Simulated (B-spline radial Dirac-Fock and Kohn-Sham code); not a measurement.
Level of theory: Dirac-Fock (average of configuration) total-energy differences with a finite nucleus, the Breit interaction including its frequency dependence, and self-energy and vacuum-polarisation corrections; an atomic code on a B-spline grid. Free neutral atoms.

Q: Order these X-ray lines by photon energy, lowest first.
A. Th Lη
B. Ra Lγ5
C. Cf Lβ7
D. Cm Lℓ
E. Lr Lβ7
F. Th Lγ1

A: D (12624.3 eV), A (14501.2 eV), B (17268.5 eV), F (18973.7 eV), C (19483.9 eV), E (21838.0 eV).

Values without a named source are computed, but for edge energies of neutral atoms, which are taken from tables.
